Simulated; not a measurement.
Species: Nd26+. Configuration: [Ar] 3d10 4s2 4p3 4f1 (not the ground configuration). Calculated with a radial shooting solver on a logarithmic mesh with Libxc functionals: scalar-relativistic Kohn-Sham, r2SCAN, spin-polarised, spherical densities, finite nucleus; open shells are filled with parallel spins first (spin-orbit coupling, left out, can overturn this in heavy ions); meta-GGA in the generalised Kohn-Sham scheme; Fermi nuclear charge, rms radius 4.9123 fm.

Unscreened Slater integrals over Kohn-Sham orbitals (cm^-1). They are taken over the spin-up orbitals.

integral    value
F0(4f,4f)  357890
F2(4f,4f)  192780
F4(4f,4f)  126720
F6(4f,4f)   93042
F0(4f,4p)  350050
F2(4f,4p)  180910
G2(4f,4p)  149610
G4(4f,4p)  109050
F0(4f,4s)  355300
G3(4f,4s)  130330
F0(4f,3d)  444580
F2(4f,3d)  138390
F4(4f,3d)   72194
G1(4f,3d)  117990
G3(4f,3d)   69813
G5(4f,3d)   48411
F0(4p,4p)  347730
F2(4p,4p)  182870
F0(4p,4s)  352180
G1(4p,4s)  239780
F0(4p,3d)  441510
F2(4p,3d)  123590
G1(4p,3d)   40338
G3(4p,3d)   40457
F0(4s,4s)  356990
F0(4s,3d)  449090
G2(4s,3d)   41235
F0(3d,3d)  838700
F2(3d,3d)  425540
F4(3d,3d)  273320

Derived for the open shells (J is the average intra-shell exchange parameter used in DFT+U). 4p: J = F2/5 = 36570 cm^-1. 4f: F4/F2 = 0.657, F6/F2 = 0.483, J = (286 F2 + 195 F4 + 250 F6)/6435 = 16020 cm^-1.

Run time: the calculation behind this took 0.17 s of wall time on one thread (processor not recorded).
